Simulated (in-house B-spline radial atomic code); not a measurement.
What moves the levels of Lv II (Lv+) ([Rn] 5f14 6d10 7s2 7p3)? Method: Dirac-Hartree-Fock, average of configuration, Fermi nucleus of rms radius 6.12259 fm. Calculated with an all-electron radial atomic-structure program (B-spline basis).

Baseline run (computed): total energy -52206.0507 hartree, 1s1/2 at -7795.65 hartree, 7p3/2 at -13.745 eV with <r> = 3.046 bohr.

Scaling the speed of light c (a factor of 100 is close to the non-relativistic limit):

```
c/c0  ΔE (hartree)  7p3/2 level (eV)  7p3/2 <r> (bohr)
 0.9       -3692.8          -13.1198             3.116
0.98       -549.51            -13.64             3.056
1.02        487.37          -13.8397             3.038
   3        7157.4          -15.1661             2.993
 100        7722.4          -15.2635             2.995
```

Changing the nucleus:

```csv
nucleus,ΔE (eV)
Gaussian nucleus of rms radius 6.12259 fm,-80.7
uniform spherical nucleus of rms radius 6.12259 fm,14.3
Gaussian nucleus of rms radius 0.01 fm,-7450
Fermi nucleus of rms radius 6.0001 fm,-153
Fermi nucleus of rms radius 6.245 fm,153
```

A larger nucleus binds the electrons less, roughly as the density at the nucleus times the change of the nuclear <r²>. At equal rms radius the shape enters only through higher moments. A radius of 0.01 fm is nearly a point.

(1) The nuclear charge is raised by 0.1. What does the Hellmann-Feynman theorem predict for the energy, and what is found?

## Answers

(1) dE/dZ ≈ -Σ<1/r>, which is -1273.19 at the start and -1275.9 at the end; their mean times 0.1 is -127.45 hartree, and the two runs differ by -127.32 hartree. The gap comes from the finite nucleus, inside which the potential is weaker than 1/r.

Timing: 12 timed runs behind this needed 1.3 to 4.5 s of wall time each (median 2.4 s), on one thread (processor not recorded).
